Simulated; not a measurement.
The numbers below are computed, except where a source is named.
Task: These are the eigenvalues of the occupied orbitals of an atom or ion with whole-number occupations (hartree). Code: a radial shooting solver on a logarithmic mesh with Libxc functionals. Model: Dirac Kohn-Sham, PBE, spin-unpolarised, spherical densities, finite nucleus; Fermi nuclear charge, rms radius of each element as measured or else 0.836 A^(1/3) + 0.57 fm.

| orbital | eigenvalue |
|---|---|
| 1s1/2 | -5223.431 |
| 2s1/2 | -1007.870 |
| 2p1/2 | -976.2683 |
| 2p3/2 | -761.4257 |
| 3s1/2 | -260.9455 |
| 3p1/2 | -246.1350 |
| 3p3/2 | -195.5617 |
| 3d3/2 | -172.2084 |
| 3d5/2 | -162.4902 |
| 4s1/2 | -69.52727 |
| 4p1/2 | -62.60555 |
| 4p3/2 | -48.87755 |
| 4d3/2 | -37.93651 |
| 4d5/2 | -35.49892 |
| 4f5/2 | -21.08158 |
| 4f7/2 | -20.40457 |
| 5s1/2 | -15.92525 |
| 5p1/2 | -13.05942 |
| 5p3/2 | -9.50664 |
| 5d3/2 | -5.30781 |
| 5d5/2 | -4.78248 |
| 6s1/2 | -2.18400 |
| 6p1/2 | -1.33471 |
| 6p3/2 | -0.79853 |
| 5f5/2 | -0.21906 |
| 7s1/2 | -0.14903 |
| 5f7/2 | -0.14718 |

Which element is it, and in what charge state? The configuration may be excited. Open shells, if any, are shared by 2j + 1.

Result: Z = 100, fermium, charge 0: Fm in [Rn] 5f12 7s2. The list shows which subshells hold electrons but not how many an open one holds; the 1s level, -5223.4 hartree, gives Z - s = 102.2 by -(Z - s)^2/2, which with screening and relativity narrows Z to a few neighbours, and the depths of the outer levels then fix element, charge and occupations together.

The run behind this took 0.27 s (wall time) on one thread (processor not recorded).
